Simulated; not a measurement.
At63+, 22 electrons, occupied as [Ar] 3d4 (the NIST ground configuration). Calculated with a radial shooting solver on a logarithmic mesh with Libxc functionals: non-relativistic Kohn-Sham, LDA (Slater exchange, Perdew-Wang correlation), spin-unpolarised, spherical densities, point nucleus; relativity is left out, which matters for an element this heavy.

Normalised radial functions P(r) = r R(r), r in bohr:

```
   r/bohr * 2p, o 3s, + 3d (the largest magnitude, 3.91, reaches the edge; | marks zero, & curves that meet)
0.0006627                             &o
0.0009127                             & o
 0.001267                             & o
 0.001759                             &  o
 0.002442                             &   o
 0.003389                             +*   o
 0.004705                             + *   o
 0.006531                             +  *  o
 0.008995                             +    * o
  0.01249                             +     o *
  0.01733                             |+  o       *
  0.02406                            o| +               *
   0.0334                      o      |   +                   *
  0.04637                  o          |      +                   *
  0.06437                    o        |           +            *
  0.08864                             o                +*
   0.1231                             |        *   o     +
   0.1708                             |  *            +  o
   0.2371                             *        +   o
   0.3292                             *  +o
    0.457                             &o
```

2p: eigenvalue -18393.6 eV, 0 radial nodes, <r> = 0.0627 bohr, 90 % of the charge inside 0.101 bohr. 3s: eigenvalue -7402.2 eV, 2 radial nodes at r = 0.0228, 0.0887 bohr, <r> = 0.178 bohr, 90 % of the charge inside 0.257 bohr. 3d: eigenvalue -6862.9 eV, 0 radial nodes, <r> = 0.144 bohr, 90 % of the charge inside 0.220 bohr.

Time and hardware: the run behind this took 0.06 s of wall time on one thread (processor not recorded).
